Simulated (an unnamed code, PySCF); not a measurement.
Energy difference 2 R1 → P1, each structure at its B3LYP-D3(BJ)/def2-TZVP stationary point, reached from a drawn start (curvature not checked).
R1: HF (SMILES F), charge 0, multiplicity 1.
P1, F2H2 (SMILES F.F) (charge 0, multiplicity 1):
```xyz
4

F      0.000    -0.240    -1.653
H      0.000    -0.365    -0.729
F      0.000    -0.143     1.062
H      0.000     0.748     1.320
```

```
level                                  reaction energy (meV)  minus CCSD(T)/CBS(aug-cc-pVTZ, aug-cc-pVQZ)
-------------------------------------  ---------------------  -------------------------------------------
HF/aug-cc-pVDZ                                        -156.6                                         44.2
HF/aug-cc-pVQZ                                        -149.4                                         51.5
PBE/def2-TZVPPD                                       -205.9                                         -5.1
BLYP/def2-TZVPPD                                      -175.9                                         24.9
BLYP-D4/def2-TZVPPD                                   -195.0                                          5.9
revPBE-D4/def2-TZVPPD                                 -167.6                                         33.2
r2SCAN-D4/def2-TZVPPD                                 -219.9                                        -19.1
PBE0/def2-TZVPPD                                      -200.7                                          0.1
PBE0-D4/def2-TZVPPD                                   -208.0                                         -7.2
BHLYP/def2-TZVPPD                                     -208.2                                         -7.4
BHLYP-D3(BJ)/def2-TZVPPD                              -219.9                                        -19.1
M06-2X/def2-TZVPPD                                    -210.0                                         -9.2
CAM-B3LYP/def2-TZVPPD                                 -223.0                                        -22.1
CAM-B3LYP-D3(BJ)/def2-TZVPPD                          -229.9                                        -29.0
B2PLYP/def2-TZVPPD                                    -197.3                                          3.5
MP2/aug-cc-pVQZ                                       -199.7                                          1.1
MP2/CBS(aug-cc-pVTZ, aug-cc-pVQZ)                     -198.0                                          2.8
CCSD(T)/aug-cc-pVDZ                                   -207.3                                         -6.4
CCSD(T)/aug-cc-pVTZ                                   -207.9                                         -7.0
CCSD(T)/CBS(aug-cc-pVTZ, aug-cc-pVQZ)                 -200.8                                          0.0
```

 The comparison column counts from a level with limits of its own.

P less R. No zero-point or thermal terms. One arrangement of each flexible species, with no search for the lowest. No counterpoise correction.

Correlated levels freeze the cores. CBS(a, b) extrapolates the correlation energy as X⁻³ and adds the Hartree–Fock energy of set b.

Codes used: the unnamed code with Gaussian orbitals; PySCF for M06-2X and the D3/D4 terms. No computed number here is a measurement.
